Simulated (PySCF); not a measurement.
Isomers of C8H18Si, mass 142.118 u with the commonest isotopes. Method used: PySCF, PBE0-D3(BJ)/def2-SVP geometry optimisation, gas phase. One conformer each, none proved a minimum here; rigid rotors.

Task: Order these by rotational constant C, largest first.
A. `[CH3:1][CH2:2][C@@H:3]([CH3:4])[C@H:5]1[CH2:6][CH2:7][C@H:8]1[SiH3:9]` with C1–C2–C3–C4 61°, C2–C3–C5–C6 58°, C3–C5–C6–C7 144°, C5–C6–C7–C8 -19°, C6–C7–C8–Si9 -100°, C3–C5–C8–C7 -144°
B. SiEt3(vinyl), `C=C[Si](CC)(CC)CC`
C. `[CH3:1][CH2:2][CH2:3][C@H:4]1[CH2:5][CH2:6][CH2:7][CH2:8][SiH2:9]1` with C1–C2–C3–C4 -177°, C2–C3–C4–C5 175°, C3–C4–C5–C6 -178°, C4–C5–C6–C7 -67°, C5–C6–C7–C8 65°, C6–C7–C8–Si9 -54°

Result: B (921.3 MHz), A (700.6 MHz), C (593.6 MHz).

Task: Order these by radius of gyration √(Σ m r²/M), largest first.
A. `C=C[Si](CC)(CC)CC` (SiEt3(vinyl))
B. `[CH3:1][CH2:2][CH2:3][C@H:4]1[CH2:5][CH2:6][CH2:7][CH2:8][SiH2:9]1` with C1–C2–C3–C4 -177°, C2–C3–C4–C5 175°, C3–C4–C5–C6 -178°, C4–C5–C6–C7 -67°, C5–C6–C7–C8 65°, C6–C7–C8–Si9 -54°
C. `[CH3:1][CH2:2][C@@H:3]([CH3:4])[C@H:5]1[CH2:6][CH2:7][C@H:8]1[SiH3:9]` with C1–C2–C3–C4 61°, C2–C3–C5–C6 58°, C3–C5–C6–C7 144°, C5–C6–C7–C8 -19°, C6–C7–C8–Si9 -100°, C3–C5–C8–C7 -144°

Result: B (2.483 Å), C (2.358 Å), A (2.278 Å).

Task: Order these by rotational constant B, smallest first.
A. SiEt3(vinyl) (`C=C[Si](CC)(CC)CC`)
B. `[CH3:1][CH2:2][C@@H:3]([CH3:4])[C@H:5]1[CH2:6][CH2:7][C@H:8]1[SiH3:9]` with C1–C2–C3–C4 61°, C2–C3–C5–C6 58°, C3–C5–C6–C7 144°, C5–C6–C7–C8 -19°, C6–C7–C8–Si9 -100°, C3–C5–C8–C7 -144°
C. `[CH3:1][CH2:2][CH2:3][C@H:4]1[CH2:5][CH2:6][CH2:7][CH2:8][SiH2:9]1` with C1–C2–C3–C4 -177°, C2–C3–C4–C5 175°, C3–C4–C5–C6 -178°, C4–C5–C6–C7 -67°, C5–C6–C7–C8 65°, C6–C7–C8–Si9 -54°

Result: C (703.8 MHz), B (832.1 MHz), A (1031 MHz).

| SMILES | point group | Ia (u·Å²) | Ib (u·Å²) | Ic (u·Å²) | κ | μa (D) | μb (D) | μc (D) |
| --- | --- | --- | --- | --- | --- | --- | --- | --- |
| C=C[Si](CC)(CC)CC | C1 | 435.94 | 490.09 | 548.54 | -0.08 | 0.03 | 0.15 | 0.07 |
| CCC[C@H]1CCCC[SiH2]1 | C1 | 182.41 | 718.03 | 851.44 | -0.90 | 0.35 | 0.58 | 0.35 |
| CC[C@@H](C)[C@H]1CC[C@H]1[SiH3] | C1 | 251.87 | 607.35 | 721.36 | -0.80 | 0.51 | 0.70 | 0.53 |

Timing: 3 timed runs behind this (PBE0-D3(BJ)/def2-SVP geometry optimisation; inputs of 27 atoms) took 5.5 to 14 min of wall time each, on one thread of Intel Xeon at 2.5 GHz (where recorded). Some hosts were shared, so the times are rough.
